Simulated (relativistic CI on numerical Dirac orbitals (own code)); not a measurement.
Sensitivity of the levels of Ac36+ to α and to the nuclear radius

Method of calculation: Dirac-Coulomb-Breit CI, KLI orbitals optimised for each configuration, derivatives by finite differences, unscaled Slater integrals, QED left out (own radial code, finite nucleus).

CI space (outside the closed core [Kr] 4d10): 4f⁷.

With x = (α/α₀)² − 1 an excitation energy changes as ω = ω₀ + qx; K = 2q/ω₀ is the relative enhancement. Terms are leading LS components, so labels can repeat. The field-shift factor is F = δν/δ⟨r²⟩ for the transition from the lowest level.

Lowest level 4f⁷ ⁸S°7/2.

```tsv
Level	ω₀ (cm⁻¹)	q (cm⁻¹)	K	F (GHz/fm²)
4f⁷ ⁸S°7/2	58549.5	-6256	-0.214	0.662
4f⁷ ⁶P°5/2	99025.2	24460	0.494	3.64
4f⁷ ⁴H°9/2	103748.2	14430	0.278	3.04
4f⁷ ⁶I°7/2	110783.0	50860	0.918	5.77
4f⁷ ⁴K°17/2	113565.2	18270	0.322	3.64
4f⁷ ⁶P°3/2	121598.0	48830	0.803	5.82
4f⁷ ⁶I°11/2	124698.1	29770	0.478	4.58
4f⁷ ⁶I°13/2	130735.5	30780	0.471	4.8
4f⁷ ⁶I°9/2	138685.3	40840	0.589	5.62
4f⁷ ⁶I°15/2	138893.5	49930	0.719	6.36
4f⁷ ⁴D°7/2	146440.3	48580	0.664	6.29
4f⁷ ⁶D°5/2	156035.8	45100	0.578	6.22
4f⁷ ⁶G°11/2	162319.5	32960	0.406	5.54
```

At this charge energies of transitions that change n are usually good to better than 1 %, and those within a shell (Δn = 0) to a few per cent. Terms inside the open d or f shell come out 10 to 20 % too wide with unscaled integrals.
